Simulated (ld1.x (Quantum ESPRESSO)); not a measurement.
## neptunium: one change to an RRKJ potential, before and after

ld1.x (Quantum ESPRESSO) 7.5 input, shortened:

```
&input
   title='Np', zed=93., rel=1, dft='PZ', iswitch=3,
   config='[Rn] 5f4 6d1 7s2 7p0'
 /
 &inputp
   pseudotype=2, tm=.false., lloc=0,
   nlcc=.false.
 /
4
7P  2  1   0.00   0.00  4.00  4.00  0.0
6D  3  2   1.00   0.00  4.20  4.20  0.0
5F  4  3   4.00   0.00  1.30  1.30  0.0
7S  1  0   2.00   0.00  3.05  3.05  0.0
 &test
   configts(1)='5f4 6d1 7s2 7p0'
 /
```

All-electron outer shells of the reference configuration (LDA (PZ), scalar-relativistic, ld1.x):

| shell | level (eV) | outermost node (bohr) | outermost maximum (bohr) |
| --- | --- | --- | --- |
| 6s | -50.18 | 0.76 | 1.31 |
| 6p | -24.13 | 0.87 | 1.58 |
| 7s | -4.48 | 1.71 | 3.38 |
| 5f | -4.41 | 0.43 | 1.02 |
| 6d | -2.42 | 1.05 | 2.38 |
| 7p | -1.21 | 2.17 | 4.92 |

Change: wave 7s (bound): rc 3.05 bohr becomes 7s (bound): rc 2.24 bohr.

Cutoffs: the cutoffs (Ry, on a coarse ladder) from which the occupation-weighted sum of valence levels, in a spherical-Bessel basis at the reference potential, stays within 10 and 1 mRy of its value at 400 Ry; they do not see the model core or the augmentation charge, which bear on the density cutoff. Errors are all-electron minus pseudo energies relative to the spin-unpolarised reference configuration.

Task: Predict the effect on cutoff, ghosts and configuration errors.

Result: The potential gets neither clearly harder nor softer (100 Ry and 110 Ry → 100 Ry and 120 Ry); the f channel sets the loose cutoff, while the largest relative change is in s, which becomes harder; the s channel binds one level more than in the base; the number of tests that count goes from 9 to 7; of the 7 tests that both files solve, the error grows in 6 and shrinks in 0 by more than 15 % and 0.3 meV (median size 28.9 → 90.0 meV); neither file shows a bound ghost at the reference potential, the only one tested. That the errors move this way runs against the usual rule that smaller radii transfer better.

| quantity | base | changed |
| --- | --- | --- |
| cutoff, loose | 100 Ry | 100 Ry |
| cutoff, tight | 110 Ry | 120 Ry |
| loose cutoff by channel (10 mRy a level) | d 8 Ry, f 90 Ry, s 6 Ry | d 8 Ry, f 90 Ry, s 12 Ry |
| bound ghosts | none | none |
| tests counted (converged, no solver errors) | 9 of 9 | 7 of 9 |
| error for 5f4 6d1 7s1 7p0, meV [ΔE 7.05 eV] | +7.0 | +39 |
| error for 5f4 6d1 7s0 7p0, meV [ΔE 19.60 eV] | +69 | +105 |
| error for 5f4 6d0 7s0 7p0, meV [ΔE 38.18 eV] | +458 | +460 |
| error for 5f4 6d0 7s2 7p1, meV [ΔE 1.64 eV] | +29 | +90 |
| error for 5f3 6d0 7s0 7p0, meV [ΔE 72.63 eV] | -527 | -1074 |
| error for 5f4 6d1 7s0 7p1, meV [ΔE 11.29 eV] | +24 | +41 |
| error for 5f4 6d1 7s1 7p1, meV [ΔE 3.38 eV] | -0.1 | +12 |
| s: phases at 4.53 bohr within 0.05 rad from the reference energy up to (Ry; the scan ends near 5) | 0.8 | -0.2 |
| p: phases at 4.53 bohr within 0.05 rad from the reference energy up to (Ry; the scan ends near 5) | n/a | n/a |
| d: phases at 4.53 bohr within 0.05 rad from the reference energy up to (Ry; the scan ends near 5) | 0.6 | 0.6 |
| f: phases at 4.53 bohr within 0.05 rad from the reference energy up to (Ry; the scan ends near 5) | 0.3 | 0.4 |

Changed file: Tests not counted: 5f4 6d1 7s2 7p0 (spin-polarised) (solver errors, printed error -6.9 eV); 5f4 6d1 7s1 7p0 (spin-polarised) (solver errors, printed error -267 eV). These tests converged, but a pseudo level misses the all-electron one widely, so the file describes the atom poorly there or has found another state: 5f4 6d0 7s0 7p0: empty 7s by 3.0 eV (a node warning on the way).

The phases are scanned on a grid, which can step over a narrow ghost, so a range of agreement may be shorter than given.

Of two timed runs behind this, the shorter took 3.5 s of wall time and the longer 3.8 s, on one thread (processor not recorded).
